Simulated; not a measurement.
Bk17+, 80 electrons, occupied as [Hg]. Calculated with a radial shooting solver on a logarithmic mesh with Libxc functionals: scalar-relativistic Kohn-Sham, PBE, spin-unpolarised, spherical densities, finite nucleus; Fermi nuclear charge, rms radius 5.82 fm (estimated from 0.836 A^(1/3) + 0.57 fm).

Normalised radial functions P(r) = r R(r), r in bohr:

r	4d	4f	5d
0.000784	0.0000	0.0000	0.0000
0.001198	0.0001	0.0000	0.0001
0.001816	0.0004	0.0000	0.0002
0.002753	0.0011	0.0000	0.0005
0.004173	0.0032	0.0000	0.0016
0.006377	0.0097	0.0001	0.0049
0.009666	0.0278	0.0005	0.0140
0.01465	0.0766	0.0020	0.0384
0.02239	0.2003	0.0088	0.1003
0.03394	0.4573	0.0346	0.2280
0.05145	0.8657	0.1214	0.4270
0.07799	1.1925	0.3636	0.5694
0.1192	0.7908	0.8843	0.3174
0.1807	-0.6584	1.5595	-0.4269
0.2739	-1.9107	1.8567	-0.7706
0.4185	-1.4964	1.3245	0.2455
0.6344	-0.4465	0.4964	1.3358
0.9616	-0.0412	0.0767	0.9829
1.458	-0.0007	0.0033	0.2217
2.228	0.0000	0.0000	0.0102
3.377	0.0000	0.0000	0.0001

4d: eigenvalue -1232.9 eV, 1 radial node at r = 0.153 bohr, <r> = 0.329 bohr, 90 % of the charge inside 0.485 bohr. 4f: eigenvalue -832.08 eV, 0 radial nodes, <r> = 0.320 bohr, 90 % of the charge inside 0.491 bohr. 5d: eigenvalue -441.93 eV, 2 radial nodes at r = 0.145, 0.389 bohr, <r> = 0.741 bohr, 90 % of the charge inside 1.06 bohr.

The calculation behind this took 0.16 s (wall time) on one thread (processor not recorded).
